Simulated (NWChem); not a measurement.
System: C$_{2}$H$_{3}$FO$_{2}$Si; SMILES O=C1O[SiH2][C@H]1F

Input file for NWChem:

```
start job
memory heap 200 mb stack 900 mb global 1100 mb
geometry units angstroms noautoz
  O     -1.093346     1.819540    -0.162750
  C     -0.647514     0.742405     0.054023
  O     -1.325959    -0.443176    -0.019276
  Si     0.092662    -1.432335    -0.035352
  C      0.773789     0.284409     0.434116
  F      1.785842     0.925695    -0.193482
  H      0.412288    -1.948729    -1.389036
  H      0.037490    -2.505154     0.988893
  H      0.882572     0.385268     1.531033
end
basis spherical
  * library def2-tzvp
end
dft
  xc xctpssh
  iterations 150
  semidirect filesize 400000000
  mulliken
end
task dft energy
```

Structure relaxed at the PBE0/def2-SVP level.

**Question.** What results follow from this input? (TPSSh/def2-TZVP.) Quantities: energy (Ha); highest occupied level (eV); orbital gap (eV); dipole (D).

**Answer.** The energy (Ha) is -617.98 and the highest occupied level (eV) is -7.37. The orbital gap (eV) comes out as 6.02 and the dipole (D) is 4.16.
